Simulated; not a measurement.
Results of a calculation; reference values are marked as such.
All-electron atom: At16+ in [Xe] 4f14 5d1. Code: a radial shooting solver on a logarithmic mesh with Libxc functionals. Model: Dirac Kohn-Sham, LB94 model potential, spin-unpolarised, spherical densities, finite nucleus; open shells fill j = l - 1/2 first; Fermi nuclear charge, rms radius 5.5391 fm.

Spin-orbit splittings of the eigenvalues, e(l+1/2) - e(l-1/2), with zeta = 2 splitting/(2l+1) and mean radii in bohr:

\begin{tabular}{lrrrrr}
shell & occ. & splitting (eV) & zeta (eV) & <r> j=l-1/2 & <r> j=l+1/2 \\ \hline
2p & 6 & 2619 & 1746 & 0.05183 & 0.06114 \\
3p & 6 & 590.4 & 393.6 & 0.1556 & 0.1724 \\
3d & 10 & 124.5 & 49.80 & 0.1493 & 0.1544 \\
4p & 6 & 147.3 & 98.20 & 0.3623 & 0.3972 \\
4d & 10 & 27.70 & 11.08 & 0.3978 & 0.4086 \\
4f & 14 & 6.763 & 1.932 & 0.4071 & 0.4125 \\
5p & 6 & 36.21 & 24.14 & 0.7829 & 0.8471 \\
5d & 1 & 6.132 & 2.453 & 0.9253 & 0.9440 \\
\end{tabular}

The calculation behind this took 0.25 s on one thread (processor not recorded).
